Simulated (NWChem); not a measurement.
```json
[
 {"": "A", "SMILES": "S=[Si]", "formula": "SiS, singlet", "geometry optimised at": "PBE0/def2-SVP"},
 {"": "B", "SMILES": "FC(F)(F)C(F)(F)F", "formula": "C2F6", "geometry optimised at": "PBE0/def2-SVP"},
 {"": "C", "SMILES": "Br[Si]Br", "formula": "SiBr2, singlet", "geometry optimised at": "PBE-D3(BJ)/def2-SVP"},
 {"": "D", "SMILES": "[O]=[Ca]", "formula": "CaO", "geometry optimised at": "PBE-D3(BJ)/def2-SVP"}
]
```

Task: Rank by lowest singlet excitation energy, lowest first, as NWChem gives it at PBE/6-31G*, TDA. Flexible species stand in one conformer each, which need not be the lowest.

Result: D (1.19 eV), C (3.26 eV), A (4.08 eV), B (11.07 eV)
